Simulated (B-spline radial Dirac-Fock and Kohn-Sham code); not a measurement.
**Magnetic form factor of the 3d shell of U⁷³⁺**

System: the U⁷³⁺ ion in the configuration [Ar] 3d1.

Input file task.json (cfg lists n, l and occupation; rrms is the nuclear radius in fm):

```json
{"items": [{
  "Z": 92,
  "q": 73,
  "cfg": [[1, 0, 2], [2, 0, 2], [2, 1, 6], [3, 0, 2], [3, 1, 6], [3, 2, 1]],
  "A": 238,
  "rrms": 5.8571,
  "do": ["scatter"],
  "s": [0.0, 0.05, 0.1, 0.15, 0.2, 0.25, 0.3, 0.35, 0.4, 0.45, 0.5, 0.6, 0.7, 0.8, 0.9, 1.0, 1.1, 1.2, 1.4, 1.6, 1.8, 2.0, 2.5, 3.0, 3.5, 4.0, 5.0, 6.0],
  "pz": [0, 0.1, 0.2, 0.3, 0.4, 0.5, 0.6, 0.8, 1.0, 1.2, 1.4, 1.6, 1.8, 2.0, 2.5, 3.0, 4.0, 5.0, 7.0, 10.0, 15.0, 20.0, 30.0, 40.0, 60.0, 100.0],
  "hv_scatter": [1000, 2000, 8047.8, 17479.3, 100000, 200000, 500000, 1000000]
}]}
```

Launch: `python xray_run.py task.json out`

The computed values come from an atomic code on a B-spline grid: Dirac-Fock orbitals of the configuration average with a finite nucleus. ⟨j_K⟩ is the integral of the 3d radial density with the spherical Bessel function j_K(4πsr), s = sin θ/λ.

| s (Å⁻¹) | ⟨j0⟩ | ⟨j2⟩ | ⟨j4⟩ |
| --- | --- | --- | --- |
| 0 | 1.0000 | 0.0000 | 0.0000 |
| 0.05 | 0.9997 | 0.0001 | 0.0000 |
| 0.1 | 0.9986 | 0.0005 | 0.0000 |
| 0.15 | 0.9969 | 0.0012 | 0.0000 |
| 0.2 | 0.9946 | 0.0022 | 0.0000 |
| 0.25 | 0.9915 | 0.0034 | 0.0000 |
| 0.3 | 0.9878 | 0.0049 | 0.0000 |
| 0.35 | 0.9834 | 0.0066 | 0.0000 |
| 0.4 | 0.9784 | 0.0086 | 0.0000 |
| 0.45 | 0.9727 | 0.0108 | 0.0000 |
| 0.5 | 0.9664 | 0.0133 | 0.0001 |
| 0.6 | 0.9520 | 0.0190 | 0.0001 |
| 0.7 | 0.9353 | 0.0255 | 0.0003 |
| 0.8 | 0.9163 | 0.0329 | 0.0005 |
| 0.9 | 0.8952 | 0.0409 | 0.0007 |
| 1 | 0.8723 | 0.0496 | 0.0011 |
| 1.1 | 0.8476 | 0.0588 | 0.0015 |
| 1.2 | 0.8213 | 0.0685 | 0.0021 |
| 1.4 | 0.7649 | 0.0888 | 0.0038 |
| 1.6 | 0.7044 | 0.1096 | 0.0061 |

Radial moments of the shell: ⟨r²⟩ = 0.01853, ⟨r⁴⟩ = 0.0005704, ⟨r⁶⟩ = 2.629e-05 in powers of bohr.
